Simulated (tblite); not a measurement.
Species: C₃H₄BN₂O₃ (doublet state).
Bonds: C1–O2, O2–B3, B3–O4, B3–C5, C5–N6 (aromatic), N6–C7 (aromatic), C7–N8 (aromatic), N8–O9 (aromatic), C5–O9 (aromatic). Hydrogens: H10, H11, H12 on C1; H13 on O4.
Bond orders are those of one Lewis drawing.

Computed with GFN2-xTB (tblite), gas phase: L-BFGS steps from a force-field or distance-geometry start until the largest atomic force falls under 0.01 eV/Å.

Step 37: E = -752.9311 eV
```
atom  x, y, z in Å  |  force x, y, z in eV/Å
C1     -2.3928   -0.6380    0.1207   -0.070  -0.022   0.032
O2     -0.9865   -0.6895    0.0054   -0.015  -0.060  -0.101
B3     -0.1684    0.3573   -0.0291   -0.120  -0.033   0.070
O4     -0.5967    1.6384    0.0332    0.071  -0.110  -0.135
C5      1.3686   -0.0314   -0.0974   -0.011   0.096  -0.128
N6      1.8923   -1.2124   -0.3136    0.087   0.122   0.084
C7      3.1970   -0.9689   -0.2310    0.089  -0.091  -0.007
N8      3.5480    0.2476    0.0110   -0.165   0.026  -0.072
O9      2.3240    0.9014    0.0919    0.056  -0.041   0.075
H10    -2.8526    0.0118   -0.6319    0.182   0.016   0.090
H11    -2.7507   -1.6593   -0.0217   -0.036   0.052   0.080
H12    -2.6528   -0.2744    1.1182   -0.119  -0.031  -0.076
H13     0.0662    2.3179   -0.0735    0.048   0.078   0.090
```

Step 38: E = -752.9374 eV
```
atom  x, y, z in Å  |  force x, y, z in eV/Å
C1     -2.3985   -0.6366    0.1231   -0.075  -0.007   0.014
O2     -0.9910   -0.6902    0.0224   -0.018  -0.098  -0.098
B3     -0.1666    0.3512   -0.0258   -0.100  -0.038   0.060
O4     -0.5926    1.6326    0.0138    0.162   0.052  -0.089
C5      1.3723   -0.0375   -0.0926   -0.004   0.073  -0.160
N6      1.9053   -1.2133   -0.3163    0.052   0.090   0.107
C7      3.2096   -0.9645   -0.2380    0.000  -0.009  -0.002
N8      3.5475    0.2567    0.0057   -0.017  -0.011  -0.087
O9      2.3253    0.9007    0.0908   -0.032  -0.026   0.109
H10    -2.8499    0.0121   -0.6335    0.176   0.050   0.057
H11    -2.7607   -1.6543   -0.0228   -0.018  -0.012   0.061
H12    -2.6777   -0.2759    1.1153   -0.071   0.000  -0.032
H13     0.0727    2.3193   -0.0598   -0.056  -0.064   0.060
```

Step 39: E = -752.9414 eV
```
atom  x, y, z in Å  |  force x, y, z in eV/Å
C1     -2.4046   -0.6360    0.1245   -0.033  -0.019   0.003
O2     -0.9963   -0.6921    0.0322   -0.004  -0.103  -0.064
B3     -0.1685    0.3461   -0.0201   -0.043  -0.029   0.030
O4     -0.5879    1.6301    0.0018    0.147   0.064  -0.047
C5      1.3734   -0.0405   -0.0875    0.056   0.005  -0.117
N6      1.9149   -1.2126   -0.3147    0.026   0.057   0.075
C7      3.2200   -0.9606   -0.2467   -0.133   0.094   0.015
N8      3.5481    0.2645   -0.0032    0.053  -0.034  -0.060
O9      2.3250    0.9002    0.0958   -0.063  -0.010   0.066
H10    -2.8441    0.0133   -0.6350    0.123   0.089   0.003
H11    -2.7690   -1.6516   -0.0230   -0.019  -0.047   0.042
H12    -2.6958   -0.2762    1.1120   -0.045   0.024   0.016
H13     0.0804    2.3159   -0.0538   -0.065  -0.091   0.036
```

Task: Estimate the geometry and energy of step 40. (The exact step hangs on the optimiser's Hessian estimate; all steps are aligned on step 39, rigid shifts and turns removed.)

Result: E = -752.9440 eV, largest force 0.126 eV/Å
```
atom  x, y, z in Å  |  force x, y, z in eV/Å
C1     -2.4083   -0.6373    0.1258    0.003  -0.003  -0.008
O2     -0.9988   -0.6953    0.0359   -0.004  -0.081  -0.018
B3     -0.1701    0.3430   -0.0170    0.027  -0.047  -0.011
O4     -0.5836    1.6283   -0.0040    0.087   0.072  -0.014
C5      1.3752   -0.0402   -0.0903   -0.008  -0.001  -0.020
N6      1.9201   -1.2105   -0.3134   -0.054  -0.041   0.014
C7      3.2233   -0.9581   -0.2493   -0.089   0.088   0.011
N8      3.5488    0.2675   -0.0077    0.099   0.007  -0.014
O9      2.3252    0.9001    0.0985   -0.065   0.041   0.010
H10    -2.8357    0.0154   -0.6361    0.072   0.085  -0.017
H11    -2.7763   -1.6516   -0.0208   -0.008  -0.046   0.018
H12    -2.7079   -0.2764    1.1104   -0.008   0.034   0.027
H13     0.0838    2.3156   -0.0497   -0.051  -0.107   0.021
```

The energy changes by -0.0027 eV. The first-order estimate −F·Δx gives -0.0041 eV and the mean of the old and new forces, exact on a quadratic surface, -0.0027 eV. The step makes an angle of 64° with the force vector and moves no atom by more than 0.012 Å.

What follows is the cost of the whole relaxation. Hardware: one thread of an Arm Neoverse V2, shared host with 96 logical CPUs at a one-minute load of 81. Cost: 0.46 s wall.
